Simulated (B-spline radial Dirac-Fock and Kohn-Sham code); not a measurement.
How the levels of uranium move as electrons are removed

These are calculated numbers from a radial B-spline solver; the model is Dirac-Fock (average of configuration) total-energy differences with a finite nucleus, the Breit interaction including its frequency dependence, and self-energy and vacuum-polarisation corrections. Each ion is free and in its tabulated ground configuration. No correlation.

Reference: U¹⁹⁺, [Xe] 4f14 5d5, with L3 (2p3/2) 17584.7 eV, M4 (3d3/2) 4142.6 eV, N4 (4d3/2) 1186.1 eV, N7 (4f7/2) 781.5 eV, O3 (5p3/2) 571.8 eV. Shifts from it, in eV (a dash: the subshell is empty, belongs to an open shell averaged over j, or its hole state is left out as unreliable):

| ion | configuration | L3 (2p3/2) | M4 (3d3/2) | N4 (4d3/2) | N7 (4f7/2) | O3 (5p3/2) |
| --- | --- | --- | --- | --- | --- | --- |
| U²⁰⁺ | [Xe] 4f14 5d4 | +37.1 | +36.0 | +34.0 | +34.1 | +28.3 |
| U²¹⁺ | [Xe] 4f14 5d3 | +75.0 | +72.8 | +68.5 | +68.7 | +57.0 |
| U²²⁺ | [Xe] 4f14 5d2 | +113.7 | +110.2 | +103.7 | +104.0 | +86.1 |
| U²³⁺ | [Xe] 4f14 5d1 | +153.2 | +148.4 | +139.4 | +139.8 | +115.6 |
